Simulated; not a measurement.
Q: All-electron atom: U in [Rn] 5f3 7s2 7d1 (not the ground configuration). All-electron calculation, scalar-relativistic Kohn-Sham, PW91, spin-polarised, spherical densities, finite nucleus; open shells are filled with parallel spins first (spin-orbit coupling, left out, can overturn this in heavy ions); Fermi nuclear charge, rms radius 5.8571 fm. Program: a radial shooting solver on a logarithmic mesh with Libxc functionals. Some entries of the table are withheld. Estimate them.

orbital  occ.  eigenvalue (hartree)  <1/r> (bohr^-1)  r(max) (bohr)
1s down     1             -4260.436            122.5       0.008131
1s up       1             -4260.436            122.5       0.008131
2s up       1             -796.8501            28.89        0.04832
2s down     1             -796.8499            28.89        0.04832
2p up       3             -662.5982            24.15        0.04127
2p down     3             -662.5981            24.15        0.04127
3s up       1             -201.3355            10.65         0.1367
3s down     1             -201.3260            10.66         0.1367
3p up       3             -164.0416            9.320         0.1395
3p down     3             -164.0318            9.320         0.1395
3d up       5             -131.5489            8.647         0.1140
3d down     5             -131.5413            8.648         0.1140
4s up       1             -51.42647            4.650         0.3045
4s down     1             -51.42015            4.649         0.3045
4p up       3             -39.23492            4.093         0.3254
4p down     3             -39.22962            4.093         0.3254
4d up       5             -26.92295            3.697         0.3285
4d down     5             -26.91720            3.697         0.3285
4f up       7             -13.87392            3.353         0.2854
4f down     7             -13.86477            3.353         0.2855
5s up       1             -11.56730            2.094         0.6335
5s down     1             -11.53512            2.097         0.6330
5p up       3              -7.80378            1.806         0.7040
5p down     3              -7.76032            1.810         0.7031
5d up       5              -3.83216            1.495         0.7971
5d down     5              -3.77631            1.500         0.7955
6s up       1              -1.95587           0.8976          1.348
6s down     1              -1.89402           0.8931          1.350
6p up       3              -1.04458           0.7174          1.607
6p down     3              -0.99562           0.7094          1.614
5f up       3              -0.31770           0.9253            (1)
7s up       1              -0.27247           0.3408          3.281
7s down     1              -0.26032           0.3340          3.332
5f down     0              -0.25899           0.9120            (2)
6d up       0              -0.23235           0.4474          2.294
6d down     0              -0.20965           0.4319          2.347
7p up       0              -0.12088           0.2451          4.335
7p down     0              -0.11617           0.2380          4.419
7d up       1              -0.02993           0.1079          10.10

A: 
(1) 5f up r(max) (bohr): 1.062
(2) 5f down r(max) (bohr): 1.061

Time and hardware: the calculation behind this took 0.49 s of wall time on one thread (processor not recorded).
